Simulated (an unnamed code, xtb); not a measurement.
**Two isomers of C5H9NO2**

Structure I: `CNC(=O)CC(C)=O`, a singlet. Structure II: `CNC(=O)[C@H](C)C=O`, a singlet. Both are isolated molecules in the gas phase, relaxed with B3LYP-D3(BJ)/def2-SVP; the shapes shown needn't be the lowest conformers.

I (Å):

```xyz
17

C    -3.9531   -1.1276   -1.1516
C    -1.8587   -0.9768    0.1228
C    -0.3689   -0.5960    0.0556
C     0.3959   -0.9355   -1.2149
C     1.7982   -1.4632   -1.0334
N    -2.5467   -0.8135   -1.0343
O    -2.3463   -1.3456    1.1777
O    -0.0864   -0.7733   -2.3200
H    -4.3335   -1.3652   -0.1496
H    -4.1233   -1.9976   -1.8092
H    -4.5191   -0.2724   -1.5565
H    -1.9954   -0.6001   -1.8640
H     0.1088   -1.0269    0.9449
H    -0.3092    0.5031    0.1646
H     1.7556   -2.4441   -0.5299
H     2.3800   -0.7958   -0.3766
H     2.2937   -1.5668   -2.0072
```

II (Å):

```xyz
17

C    -2.7953    1.6901   -1.5039
C    -0.6819    0.5752   -2.0774
C     0.3378   -0.5106   -1.6336
C     1.4034   -0.7391   -2.6992
C    -0.3202   -1.8048   -1.1878
N    -1.7391    0.7360   -1.2436
O    -0.4820    1.2394   -3.0789
O    -1.2093   -1.8808   -0.3711
H    -2.4821    2.3250   -2.3428
H    -2.9797    2.3254   -0.6221
H    -3.7407    1.1892   -1.7754
H    -1.8571    0.0402   -0.5107
H     0.8028   -0.1029   -0.7150
H     2.1699   -1.4444   -2.3423
H     0.9554   -1.1440   -3.6194
H     1.8872    0.2085   -2.9655
H     0.0862   -2.7337   -1.6640
```

Estimate which is lower in electronic energy at CCSD(T)/def2-SVP + ΔMP2/def2-TZVPP, and by roughly how much.

The CCSD(T)/def2-SVP + ΔMP2/def2-TZVPP calculation puts structure I lower, by 0.273 eV.

How the difference moves with the method:

| level | geometry | E(II) − E(I) (eV) | departure from the last row (eV) | job, with rough time for the two |
| --- | --- | --- | --- | --- |
| B3LYP-D3(BJ)/def2-SVP | B3LYP-D3(BJ)/def2-SVP | +0.282 | +0.010 | optimisation, 1.9 min |
| HF/def2-SVP | B3LYP-D3(BJ)/def2-SVP | +0.317 | +0.044 | part of the CCSD(T) run |
| MP2/def2-SVP | B3LYP-D3(BJ)/def2-SVP | +0.224 | −0.049 | part of the CCSD(T) run |
| CCSD(T)/def2-SVP | B3LYP-D3(BJ)/def2-SVP | +0.222 | −0.051 | single point |
| CCSD(T)/def2-SVP + ΔMP2/def2-TZVPP | B3LYP-D3(BJ)/def2-SVP | +0.273 |  | single point, 2.7 min |

As drawn, both hold the same kinds of bond in the same numbers.

None of the levels shown reverses the order. The largest departure from CCSD(T)/def2-SVP + ΔMP2/def2-TZVPP is that of CCSD(T)/def2-SVP, 0.051 eV. Levels run at GFN2-xTB geometries aren't shown. The last row adds to CCSD(T) the change of the MP2 difference between the two basis sets, here +0.051 eV.

With thermal terms from frequencies at re-optimised GFN2-xTB minima (ideal gas, soft modes damped towards free rotors, one conformer each, 298.15 K, 1 atm): the zero-point term adds −0.010 eV; ΔH is +0.265 and ΔG +0.267 eV.

The correlated steps freeze 8 core orbitals. Mirror images aren't counted in ΔG. Codes used: unnamed code, xtb 6.7.1; the last row on 4 threads of Arm Neoverse V1 on a shared host.

Wall-clock times with 17 atoms in the input: unnamed code (10 runs), 0.24 to 69 s each. They ran on 4 threads of Arm Neoverse V1. The times give a sense of scale. The machines were shared with other jobs. The unnamed code was a development build.
